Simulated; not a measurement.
Correlation energies from several functionals, in hartree. Species: Tc [Kr] 4d5 5s2; Ra2+ [Rn]; Og [Rn] 5f14 6d10 7s2 7p6. Calculated with a radial shooting solver on a logarithmic mesh with Libxc functionals: non-relativistic Kohn-Sham, PBE, spin-polarised, spherical densities, point nucleus. Every spin shell is full or empty, so the densities are truly spherical. Functionals are evaluated on that one density, not self-consistently.

functional       Tc     Ra2+       Og
PW92        -3.9374  -9.1254  -12.886
VWN5        -3.9554  -9.1615  -12.934
Chachiyo    -3.8782  -9.0294  -12.761
PBEsol      -2.4443  -6.0316  -8.7232
PW91        -2.3253  -5.7867  -8.3903
TPSS        -2.1482  -5.3931  -7.8527
revTPSS     -2.1790  -5.4366  -7.9072
r2SCAN      -2.1775  -5.4371  -7.9113
Tao-Mo      -2.0637  -5.2781  -7.7220

Cost: 3 timed runs behind this took 0.49 to 0.78 s of wall time each, on one thread (processor not recorded).
